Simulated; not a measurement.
A set of 12 reactions (ligand exchange), with CCSD(T)/CBS values in kJ/mol:

```csv
reaction,ΔE
`[F][Al]([F])[Cl]` + CH₃SH → `C[S][Al]([F])[F]` + HCl,48.7
`CB(F)OC(C)=O` + `BNC` → `BN(C)B(C)F` + `CC(=O)O`,20.6
`[NH2][SnH3]` + `CSS` → `CS[S][SnH3]` + NH₃,-76.7
`C[CH2][In]([F])[SH]` + H₂S → `[F][In]([SH])[SH]` + `CC`,-101.7
`F[SiH2]OC[SiH3]` + `[OH][GeH]([OH])[OH]` → `[OH][GeH]([OH])[O][SiH3]` + `CO[SiH2]F`,-119.5
`[CH3][Al]([NH2])[Br]` + HCl → `[NH2][Al]([Cl])[Br]` + CH₄,-160.8
`CO[SiH2]N[SiH2]F` + HCl → `CO[SiH2]N[SiH2]Cl` + H–F,37.3
`C=C(N)[O][GeH3]` + HBr → `[GeH3][Br]` + `C=C(N)O`,-55.4
`[NH2][Ge][F]` + `[SiH3]N[SiH3]` → `[F][Ge][N]([SiH3])[SiH3]` + NH₃,-15.6
`C[O][Al]([F])[Br]` + HCl → `C[O][Al]([F])[Cl]` + HBr,1.3
`F[SiH](Cl)Cl` + `[OH][GeH3]` → `Cl[SiH](Cl)[O][GeH3]` + H–F,5.7
`C[NH][GeH]([OH])[Cl]` + H–F → `C[NH][GeH]([F])[Cl]` + H₂O,-26.6
```

Isolated molecules relaxed with PBE0-D4/def2-TZVP; ΔE leaves out vibrations. CCSD(T)/CBS adds triple-zeta CCSD(T) − MP2 to the extrapolated MP2 energy (def2 sets, frozen cores). This one scheme is used for every species. Functionals use def2-TZVPP. B3LYP here is the variant with VWN-RPA as its local correlation; programs differ in this. Elements past krypton have def2 core potentials. For Br, Ge, In, Sn outer-core shells are correlated without core-valence functions, which leaves a few kJ/mol of doubt a bond. Scalar relativity is left out up to krypton. Each species was taken in one conformer, which may not be the lowest.

Q: Give the mean, mean absolute and largest difference (level minus CCSD(T)/CBS, kJ/mol) for: PBE-D4, PBE0-D4, B3LYP-D4, ωB97X-V, ωB97M-V, B2PLYP, r2SCAN, HF/def2-TZVPP, SCS-MP2/def2-TZVPP, HF/def2-QZVPP, MP2/def2-QZVPP, SCS-MP2/def2-QZVPP, HF/CBS(def2), MP2/CBS(def2). (An estimate is asked.)

A: the program gave:
```
             level  mean  mean absolute  largest
            PBE-D4   0.5            5.3     16.4
           PBE0-D4  -1.0            4.3    -10.9
          B3LYP-D4  -0.1            2.6     -6.0
           ωB97X-V   1.3            3.8      7.8
           ωB97M-V   0.9            3.4      5.7
            B2PLYP   1.7            5.3      9.7
            r2SCAN   0.4            5.1     11.7
     HF/def2-TZVPP   0.0           14.1    -21.2
SCS-MP2/def2-TZVPP   1.0            3.0      7.0
     HF/def2-QZVPP   0.2           14.7    -23.0
    MP2/def2-QZVPP  -1.3            2.0     -3.6
SCS-MP2/def2-QZVPP   0.2            2.6     -7.0
      HF/CBS(def2)   0.2           14.8    -23.2
     MP2/CBS(def2)  -2.1            2.9     -5.6
```

The largest T1 diagnostic in the set is 0.015, for `[F][In]([SH])[SH]` (customary mark 0.02).

CCSD(T)/CBS is a level of theory with its own doubt, and the functionals carry their triple-zeta basis error, so these figures describe this set and don't rank the functionals.

Wall times of runs on species here (2 to 14 atoms): PBE-D4/def2-TZVPP single point (41 runs), 0.2 to 6 s each on 2 to 8 threads, plus one NVIDIA H100 GPU for 3 of the runs; B97M-V/def2-TZVPP single point (34 runs), 0.45 to 22 s each on 2 to 8 threads; MP2/def2-QZVPP single point (29 runs), 3.6 to 57 s each on 2 to 8 threads, plus one NVIDIA H100 GPU for 6 of the runs; PBE0-D4/def2-TZVP vibrational analysis (34 runs), 0.8 s to 6.2 min each on 2 to 8 threads, plus one NVIDIA H100 GPU for one of the runs. They ran on various AMD EPYC, Arm Neoverse and Intel Xeon processors (where recorded). Some hosts and some GPUs were shared with other jobs. The program was a development build.
